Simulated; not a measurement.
Isolated molecules relaxed with PBE0-D4/def2-TZVP; ΔE leaves out vibrations. CBS: MP2 limit from def2 TZ/QZ plus the TZ coupled-cluster correction, frozen cores. Functionals use def2-TZVPP. For Se outer-core shells are correlated without core-valence functions, which leaves a few kJ/mol of doubt a bond. Scalar relativity is left out up to krypton. Each species was taken in one conformer, which may not be the lowest.

`CSBO[SiH3]` + `N=C(N)[SeH]` → `N=C(N)[Se][SiH3]` + `CSBO`  (ligand exchange at the Si–O bond)

(1) Is it downhill or uphill in electronic energy at CCSD(T)/CBS, and by how much? (An estimate is asked.)

(2) What do these levels give: PBE-D4, r2SCAN-D4, ωB97X-V, ωB97M-V, B2PLYP, PBE, HF/def2-TZVPP, CCSD/def2-TZVPP, HF/def2-QZVPP, SCS-MP2/def2-QZVPP, HF/CBS(def2), MP2/CBS(def2)? (An estimate is asked.)

Largest T1 diagnostic among the species: 0.013.

## Answers

(1) The calculation gave: Uphill: ΔE = +25.2 kJ/mol.

(2) The calculation gave: PBE-D4 11.7, r2SCAN-D4 23.3, ωB97X-V 26.4, ωB97M-V 25.2, B2PLYP 30.5, PBE 12.9, HF/def2-TZVPP 46.0, CCSD/def2-TZVPP 31.5, HF/def2-QZVPP 48.0, SCS-MP2/def2-QZVPP 30.7, HF/CBS(def2) 48.3, MP2/CBS(def2) 22.0 kJ/mol.

From PBE to PBE0 (25 % exact exchange), in def2-TZVPP and without D4, ΔE moves by +3.0 kJ/mol. In def2-TZVPP, CCSD(T) changes the Hartree–Fock value by −17.8 kJ/mol (the triples alone add −3.3 kJ/mol) and MP2 changes it by −21.0 kJ/mol.

Wall times of runs on species here (8 to 12 atoms): PBE-D4/def2-TZVPP single point (4 runs), 2.3 to 11 s each; wB97X-V/def2-TZVPP single point (4 runs), 7 to 26 s each; MP2/def2-QZVPP single point (4 runs), 16 to 68 s each; CCSD(T)/def2-TZVPP single point (4 runs), 57 s to 7 min each. They ran on 2 to 4 threads of various Arm Neoverse and Intel Xeon processors. The hosts were shared, so the times are rough. The program was a development build.
